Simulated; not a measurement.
All-electron atom: the zirconium ion Zr2+ in [Kr] 4d2. Method: Dirac Kohn-Sham, PBE, spin-unpolarised, spherical densities, point nucleus; open shells are shared between the two j in proportion to 2j + 1; computed with a radial shooting solver on a logarithmic mesh with Libxc functionals.

Normalised radial functions P(r) = r R(r) (large component), r in bohr:

r	3d5/2	4p1/2
0.001894	0.0000	0.0020
0.002871	0.0000	0.0038
0.004318	0.0001	0.0072
0.006493	0.0003	0.0139
0.009843	0.0011	0.0273
0.0148	0.0036	0.0522
0.02226	0.0112	0.0962
0.03374	0.0336	0.1672
0.05074	0.0924	0.2550
0.07631	0.2315	0.3154
0.1157	0.5165	0.2460
0.1739	0.9477	-0.0376
0.2616	1.3733	-0.4079
0.3965	1.4668	-0.4384
0.5963	1.0642	0.1276
0.8967	0.4765	0.8182
1.359	0.1088	0.9229
2.044	0.0103	0.4833
3.074	0.0003	0.1169
4.66	0.0000	0.0096
7.008	0.0000	0.0002

3d5/2: eigenvalue -188.14 eV, 0 radial nodes, <r> = 0.454 bohr, 90 % of the charge inside 0.730 bohr. 4p1/2: eigenvalue -48.118 eV, 2 radial nodes at r = 0.167, 0.556 bohr, <r> = 1.34 bohr, 90 % of the charge inside 1.99 bohr.

The calculation behind this took 0.06 s (wall time) on one thread (processor not recorded).
